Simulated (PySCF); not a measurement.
Computed structure and properties of La(Cp)3

System: La(Cp)3 (singlet); start: template (C3h). Method: PySCF 2.14.0, RKS PBE, La lcecp-1-SVP with ECP46, C def2-SVP, H def2-SVP; non-relativistic Hamiltonian with scalar-relativistic core potentials where named; density fitting; no spin-orbit coupling.

Input of the relaxation:

```python
mol = gto.M(atom='''
La    -0.00000     0.00000     0.00000
C      2.39128    -1.20998     0.00000
C      2.39131    -0.37392    -1.15080
C      2.39131     0.97890    -0.71120
C      2.39131     0.97890     0.71120
C      2.39131    -0.37392     1.15080
H      2.44128    -2.30000     0.00000
H      2.44131    -0.71074    -2.18740
H      2.44131     1.86072    -1.35190
H      2.44131     1.86072     1.35190
H      2.44131    -0.71074     2.18740
C     -0.14777     2.67590     0.00000
C     -0.87183     2.25790    -1.15080
C     -2.04341     1.58149    -0.71120
C     -2.04341     1.58149     0.71120
C     -0.87183     2.25790     1.15080
H      0.77121     3.26421     0.00000
H     -0.60514     2.46961    -2.18740
H     -2.83209     1.18388    -1.35190
H     -2.83209     1.18388     1.35190
H     -0.60514     2.46961     2.18740
C     -2.24351    -1.46593     0.00000
C     -1.51949    -1.88398    -1.15080
C     -0.34791    -2.56039    -0.71120
C     -0.34791    -2.56039     0.71120
C     -1.51949    -1.88398     1.15080
H     -3.21250    -0.96422     0.00000
H     -1.83617    -1.75887    -2.18740
H      0.39078    -3.04460    -1.35190
H      0.39078    -3.04460     1.35190
H     -1.83617    -1.75887     2.18740''',
    basis={'La': 'lcecp-1-SVP', 'C': 'def2-SVP', 'H': 'def2-SVP'},
    ecp={'La': 'lcecp-1-SVP'},
    charge=0, spin=0)
mf = dft.RKS(mol, xc='PBE')
mf.grids.atom_grid = (50, 194)  # f atoms: unpruned, at least (60, 302)
mf = mf.density_fit()  # fitting sets: La AutoAux, C def2-universal-JKFIT, H def2-universal-JKFIT
mf.conv_tol = 1e-08; mf.max_cycle = 55
mf.kernel(dm0)  # dm0: converged density of the start geometry
# quasi-Newton relaxation in Cartesian coordinates to a largest gradient under 0.00045 Eh/bohr, steps kept in the point group
```

Run from Python with OMP_NUM_THREADS=8; the lines above give its settings. Where DIIS fails, smearing, a level shift and second-order steps follow.
It took 4.3 min on 8 threads of Arm Neoverse N1 (shared host), from the converged density of the start.

Course of the relaxation:

| step | energy above end (eV) | largest force component within the symmetry (eV/Å) |
| --- | --- | --- |
| 0 | 0.8506 | 0.920 |
| 1 | 0.5303 | 0.602 |
| 2 | 0.1976 | 0.201 |
| 3 | 0.0885 | 0.110 |
| 4 | 0.0341 | 0.098 |
| 5 | 0.0078 | 0.056 |
| 6 | 0.0009 | 0.029 |
| 7 | 0.0001 | 0.010 |
| 8 | 0.0000 | 0.003 |

Relaxed geometry (C3h):

```xyz
31

La    0.0000    0.0000    0.0000
C     2.6069   -1.2202    0.0000
C     2.5856   -0.3831   -1.1518
C     2.5810    0.9779   -0.7109
C     2.5810    0.9779    0.7109
C     2.5856   -0.3831    1.1518
H     2.6399   -2.3169    0.0000
H     2.6295   -0.7230   -2.1965
H     2.6051    1.8654   -1.3575
H     2.6051    1.8654    1.3575
H     2.6295   -0.7230    2.1965
C    -0.2468    2.8678    0.0000
C    -0.9611    2.4307   -1.1518
C    -2.1374    1.7462   -0.7109
C    -2.1374    1.7462    0.7109
C    -0.9611    2.4307    1.1518
H     0.6865    3.4446    0.0000
H    -0.6886    2.6387   -2.1965
H    -2.9180    1.3234   -1.3575
H    -2.9180    1.3234    1.3575
H    -0.6886    2.6387    2.1965
C    -2.3602   -1.6476    0.0000
C    -1.6245   -2.0476   -1.1518
C    -0.4436   -2.7242   -0.7109
C    -0.4436   -2.7242    0.7109
C    -1.6245   -2.0476    1.1518
H    -3.3264   -1.1278    0.0000
H    -1.9409   -1.9157   -2.1965
H     0.3129   -3.1887   -1.3575
H     0.3129   -3.1887    1.3575
H    -1.9409   -1.9157    2.1965
```

| contact | Å |
| --- | --- |
| La1–C4 (Cp) | 2.850 |
| La1–C14 (Cp) | 2.850 |
| La1–C24 (Cp) | 2.850 |

On the finer grid (75, 302):

```yaml
HOMO: -4.94 eV
LUMO: -2.29 eV
Dipole_about_the_centre_of_mass: 0.00 D
Set_of_Mulliken_populations_of_La1_outside_the_core_potential: s 2.25, p 6.42, d 1.67, f 0.06
D3_BJ_dispersion_energy_not_in_the_energies: -1.072 eV
```

| atom | Mulliken (e) | Löwdin (e) | spin (e) |
| --- | --- | --- | --- |
| La1 | 0.60 | 0.35 | 0.00 |
| C2 | -0.03 | -0.06 | 0.00 |
| C3 | -0.10 | -0.07 | 0.00 |
| C4 | -0.06 | -0.07 | 0.00 |
| C5 | -0.06 | -0.07 | 0.00 |
| C6 | -0.10 | -0.07 | 0.00 |
| H7 | 0.03 | 0.05 | 0.00 |
| H8 | 0.03 | 0.05 | 0.00 |
| H9 | 0.03 | 0.05 | 0.00 |
| H10 | 0.03 | 0.05 | 0.00 |
| H11 | 0.03 | 0.05 | 0.00 |
| C12 | -0.03 | -0.06 | 0.00 |
| C13 | -0.10 | -0.07 | 0.00 |
| C14 | -0.06 | -0.07 | 0.00 |
| C15 | -0.06 | -0.07 | 0.00 |
| C16 | -0.10 | -0.07 | 0.00 |
| H17 | 0.03 | 0.05 | 0.00 |
| H18 | 0.03 | 0.05 | 0.00 |
| H19 | 0.03 | 0.05 | 0.00 |
| H20 | 0.03 | 0.05 | 0.00 |
| H21 | 0.03 | 0.05 | 0.00 |
| C22 | -0.03 | -0.06 | 0.00 |
| C23 | -0.10 | -0.07 | 0.00 |
| C24 | -0.06 | -0.07 | 0.00 |
| C25 | -0.06 | -0.07 | 0.00 |
| C26 | -0.10 | -0.07 | 0.00 |
| H27 | 0.03 | 0.05 | 0.00 |
| H28 | 0.03 | 0.05 | 0.00 |
| H29 | 0.03 | 0.05 | 0.00 |
| H30 | 0.03 | 0.05 | 0.00 |
| H31 | 0.03 | 0.05 | 0.00 |

The large-core potential holds the 4f shell empty.

On the grid (50, 194), as all that follows. Harmonic modes: a minimum within the noise of the softest modes; lowest 26 cm⁻¹ (negative: unstable), highest 3177 cm⁻¹, zero-point energy 6.597 eV.

Taking off one Cp (charge -1, singlet; the rest: singlet) in vacuum, both parts rigid, costs 7.44 eV; the small basis without counterpoise inflates it. Most of it is the attraction of opposite charges; other ways to part are cheaper, and one spin state was tried for the rest.

Rigid scan of Cp along the line from its metal, all other atoms held (where the atom bridges, its other bond changes as well):

(distance to the ring centre (Å), energy (eV)): (2.30, 0.582), (2.40, 0.229), (2.50, 0.051), (2.60, 0.000), (2.70, 0.040), (2.80, 0.145), (3.00, 0.470), (3.30, 1.071), (3.70, 1.847), (4.20, 2.629)

One start shape was tried, so this needn't be the lowest isomer.
